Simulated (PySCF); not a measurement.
A calculated (UHF, PySCF 2.14, aug-cc-pwCVTZ-DK3 with one added diffuse shell each of s, d, f type, scalar relativity by spin-free X2C-1e) atom or ion has these occupied shells.

```csv
shell,electrons,orbital energy (eV),"rms radius, mean of both spins (bohr)"
1s,2,-96220.0,0.0172
2s,2,-17601.6,0.0694
2p,6,-15059.4,0.0644
3s,2,-4365.6,0.177
3p,6,-3630.0,0.181
3d,10,-2870.2,0.165
4s,2,-1064.0,0.385
4p,6,-817.85,0.412
4d,10,-529.07,0.435
4f,14,-215.82,0.454
5s,2,-205.11,0.843
5p,6,-131.16,0.951
5d,10,-42.070,1.20
6s,2,-18.418,2.20
6p,6,-3.169,3.08
```

(1) Name the element and its charge.

## Answers

(1) At⁻ (astatine, charge -1), in [Rn], closed-shell 1S.
